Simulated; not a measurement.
The numbers below are computed, except where a source is named.
How relativity changes the ionisation of the neptunium ion Np2+ ([Rn] 5f5) to Np3+ ([Rn] 5f4). Spin-unpolarised spherical Kohn-Sham, BLYP, point nucleus unless stated (finite: rms radius 5.7436 fm), a radial shooting solver on a logarithmic mesh with Libxc functionals. A level marked "c x" has the speed of light scaled by that factor and shares open shells by 2j + 1; other Dirac levels either fill j = l - 1/2 first or share by 2j + 1.

level                               E(Np2+) (hartree)  E(Np3+) (hartree)  IE (eV)   HOMO  <r> HOMO (bohr)
non-rel.                                  -26336.1792        -26335.2275   25.898     5f            1.299
scalar-rel.                               -28767.9863        -28767.2367   20.397     5f            1.463
scalar-rel., finite nucleus               -28748.9449        -28748.1951   20.404     5f            1.463
Dirac, 2j+1 shares                        -28880.1116        -28879.3699   20.182  5f7/2            1.495
Dirac, low j first                        -28880.2051        -28879.4536   20.448  5f5/2            1.455
Dirac, 2j+1 shares, finite nucleus        -28860.6802        -28859.9383   20.191  5f7/2            1.495
Dirac, c x 2                              -26853.3134        -26852.4166   24.405  5f7/2            1.337
Dirac, c x 3                              -26558.9456        -26558.0184   25.231  5f7/2            1.316
Dirac, c x 10                             -26355.7969        -26354.8474   25.838  5f7/2            1.301

NIST Atomic Spectra Database: 19.7 eV (semi-empirical). The relativistic part of the total energy of Np2+ is -2525 hartree (Dirac, 2j+1 shares, finite nucleus), 9.6 % of the non-relativistic value. Spin polarisation and multiplet splitting of open shells are left out at every level.

Beside tabulated values, note that relativity, absent from the non-relativistic runs, is large for the heavy elements, and spin-unpolarised runs miss the spin-polarisation part of the exchange energy of open shells, and scalar-relativistic runs lack spin-orbit coupling.

Timing: 18 timed runs behind this took 0.11 to 0.19 s of wall time each (median 0.17 s), on one thread (processor not recorded).
